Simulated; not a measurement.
Values are calculated unless marked as measured or tabulated.
W+, 73 electrons, occupied as [Xe] 4f14 5d2 6s1 7s2 (not the ground configuration). Level of theory: non-relativistic Kohn-Sham, exchange-only B88, spin-polarised, spherical densities, point nucleus; open shells are filled with parallel spins first (spin-orbit coupling, left out, can overturn this in heavy ions); relativity is left out, which matters for an element this heavy (a radial shooting solver on a logarithmic mesh with Libxc functionals).

Local quantities along the radius. ELF = 1/(1 + alpha^2) is the electron localisation function; alpha = (tau - tau_W)/tau_unif compares the Pauli kinetic energy density with that of the uniform gas (summed over spins); s = |grad rho|/(2 (3 pi^2)^(1/3) rho^(4/3)) is the reduced gradient; -r V(r) is the screened charge that the Kohn-Sham potential of spin up presents (atomic units); r v_xc is r times the local exchange-correlation potential of spin up (hartree bohr).

| r (bohr) | ELF | alpha | s | -r V(r) | r v_xc |
|---|---|---|---|---|---|
| 0.002112 | 0.999 | 0.02898 | 0.4007 | 73.13 | -0.1630 |
| 0.002498 | 0.999 | 0.03131 | 0.4082 | 72.96 | -0.1830 |
| 0.002931 | 0.999 | 0.03415 | 0.4167 | 72.78 | -0.2044 |
| 0.00344 | 0.999 | 0.03781 | 0.4269 | 72.56 | -0.2283 |
| 0.004069 | 0.998 | 0.04290 | 0.4398 | 72.29 | -0.2561 |
| 0.004775 | 0.998 | 0.04944 | 0.4545 | 71.99 | -0.2850 |
| 0.005604 | 0.997 | 0.05839 | 0.4720 | 71.64 | -0.3160 |
| 0.006629 | 0.995 | 0.07172 | 0.4941 | 71.20 | -0.3503 |
| 0.007779 | 0.992 | 0.09025 | 0.5193 | 70.73 | -0.3840 |
| 0.009129 | 0.986 | 0.1179 | 0.5491 | 70.18 | -0.4176 |
| 0.0108 | 0.974 | 0.1633 | 0.5851 | 69.51 | -0.4515 |
| 0.01267 | 0.949 | 0.2330 | 0.6230 | 68.78 | -0.4807 |
| 0.01487 | 0.893 | 0.3462 | 0.6604 | 67.95 | -0.5058 |
| 0.01759 | 0.774 | 0.5402 | 0.6891 | 66.96 | -0.5266 |
| 0.02065 | 0.598 | 0.8198 | 0.6876 | 65.88 | -0.5418 |
| 0.02423 | 0.426 | 1.161 | 0.6340 | 64.66 | -0.5548 |
| 0.02866 | 0.333 | 1.414 | 0.5131 | 63.21 | -0.5734 |
| 0.03363 | 0.349 | 1.365 | 0.3776 | 61.68 | -0.6111 |
| 0.03947 | 0.456 | 1.092 | 0.2885 | 59.99 | -0.6804 |
| 0.04669 | 0.607 | 0.8041 | 0.2736 | 58.03 | -0.7694 |
| 0.05479 | 0.703 | 0.6504 | 0.3149 | 55.96 | -0.8434 |
| 0.0643 | 0.715 | 0.6310 | 0.3809 | 53.69 | -0.8938 |
| 0.07606 | 0.628 | 0.7698 | 0.4435 | 51.09 | -0.9177 |
| 0.08925 | 0.472 | 1.057 | 0.4501 | 48.42 | -0.9210 |
| 0.1047 | 0.370 | 1.306 | 0.3662 | 45.57 | -0.9315 |
| 0.1239 | 0.419 | 1.178 | 0.2505 | 42.45 | -1.001 |
| 0.1454 | 0.576 | 0.8571 | 0.2304 | 39.36 | -1.115 |
| 0.1706 | 0.694 | 0.6634 | 0.3035 | 36.16 | -1.198 |
| 0.2018 | 0.678 | 0.6895 | 0.4267 | 32.71 | -1.208 |
| 0.2369 | 0.485 | 1.031 | 0.5107 | 29.39 | -1.150 |
| 0.278 | 0.286 | 1.578 | 0.4147 | 26.05 | -1.084 |
| 0.3288 | 0.347 | 1.371 | 0.1952 | 22.63 | -1.150 |
| 0.3859 | 0.583 | 0.8458 | 0.1724 | 19.52 | -1.327 |
| 0.4528 | 0.713 | 0.6341 | 0.2782 | 16.54 | -1.419 |
| 0.5357 | 0.696 | 0.6605 | 0.4263 | 13.71 | -1.397 |
| 0.6286 | 0.556 | 0.8935 | 0.5631 | 11.42 | -1.291 |
| 0.7377 | 0.368 | 1.311 | 0.6246 | 9.499 | -1.163 |
| 0.8726 | 0.311 | 1.488 | 0.5497 | 7.858 | -1.087 |
| 1.024 | 0.437 | 1.134 | 0.4939 | 6.618 | -1.097 |
| 1.202 | 0.594 | 0.8265 | 0.5699 | 5.602 | -1.099 |
| 1.422 | 0.610 | 0.8004 | 0.7509 | 4.729 | -1.042 |
| 1.668 | 0.473 | 1.055 | 0.9588 | 4.075 | -0.9514 |
| 1.958 | 0.317 | 1.468 | 1.124 | 3.578 | -0.8646 |
| 2.316 | 0.283 | 1.591 | 1.246 | 3.188 | -0.7972 |
| 2.718 | 0.335 | 1.409 | 1.521 | 2.874 | -0.7274 |
| 3.189 | 0.156 | 2.327 | 2.027 | 2.567 | -0.6285 |
| 3.772 | 0.019 | 7.164 | 1.446 | 2.267 | -0.5348 |
| 4.427 | 0.044 | 4.675 | 0.1804 | 1.921 | -0.3862 |
| 5.195 | 0.664 | 0.7106 | 0.05558 | 2.054 | -0.7120 |
| 6.146 | 0.989 | 0.1077 | 0.7848 | 1.849 | -0.6730 |
| 7.212 | 0.999 | 0.02523 | 1.493 | 1.653 | -0.5787 |
| 8.463 | 1.000 | 0.007377 | 2.572 | 1.496 | -0.4721 |
| 10.01 | 1.000 | 0.002337 | 4.746 | 1.374 | -0.3687 |
| 11.75 | 1.000 | 0.0008388 | 9.333 | 1.287 | -0.2858 |
| 13.79 | 1.000 | 0.0003089 | 20.76 | 1.215 | -0.2153 |
| 16.31 | 1.000 | 0.0001074 | 56.46 | 1.157 | -0.1565 |

On this mesh the ELF has minima near r = 0.029, 0.10, 0.28, 0.87, 2.3, 3.8 bohr, which separate the shells, and maxima near 0.064 (0.72), 0.17 (0.69), 0.45 (0.71), 1.4 (0.61), 2.7 (0.34).

Run time: the run behind this took 0.29 s on one thread of Arm Neoverse V2. The host was shared with other jobs, which can slow a run.
